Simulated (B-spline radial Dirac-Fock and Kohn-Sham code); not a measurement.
**Kohn-Sham estimates against Dirac-Fock for the levels of At**

System: the free astatine atom, [Xe] 4f14 5d10 6s1 6p6 (an excited configuration).

The density-functional columns are spherical, spin-unpolarised Dirac-Kohn-Sham results without Breit or QED terms: −ε is minus the orbital energy of the initial state and ΔSCF the difference of two total energies. The reference in the last column comes from Dirac-Fock ΔSCF + Breit + QED. All numbers are from an atomic code on a B-spline grid, in eV; a selection of levels is shown. For the 1s level of heavy atoms much of the gap between ΔSCF and the reference is the Breit and QED part, -558.7 eV here; for other levels the error of the functional can be larger.

```
level   LDA −ε  LDA ΔSCF  Dirac-Fock
   1s  95599.6   96277.5     95728.6
   2s  17319.2   17446.6     17497.1
2p1/2  16669.8   16835.7     16786.4
2p3/2  14072.8   14207.3     14216.4
   3s   4225.9    4263.7      4329.1
3p1/2   3928.8    3969.8      4010.6
3p3/2   3343.5    3379.4      3425.5
3d3/2   2854.3    2897.9      2912.8
3d5/2   2731.1    2772.9      2791.7
   4s    995.4    1012.4      1055.0
4p1/2    864.7     881.7       915.0
4p3/2    718.3     734.0       767.8
4d3/2    504.9     520.6       540.7
4d5/2    477.6     492.9       513.3
4f5/2    199.3     214.6       215.2
4f7/2    192.8     207.9       208.9
5p1/2    140.4     148.8       156.5
5p3/2    110.3     118.1       126.7
5d3/2    43.36     50.22       49.99
5d5/2    39.40     46.11       46.01
   6s    20.43     25.10       26.84
6p1/2     9.81     13.96       12.14
6p3/2     6.62     10.39        8.84
```

Values without a named source are computed, but for edge energies of neutral atoms, which are taken from tables.
